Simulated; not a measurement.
Family: larger H-ended Si nanodots. Isolated molecules, 0 K electronic values unless said otherwise. Each species was relaxed from one start; no search for lower structures was made at this level.

Computed with PBE-D3(BJ)/def2-SVP run with an electronic-structure code.

```
species          HOMO–LUMO gap (eV)  LUMO (eV)
---------------  ------------------  ---------
Si10H16 nanodot                4.96      -1.83
Si26H32 nanodot                4.03      -2.12
Si29H36 nanodot                3.78      -2.43
Si35H36 nanodot                3.67      -2.42
```
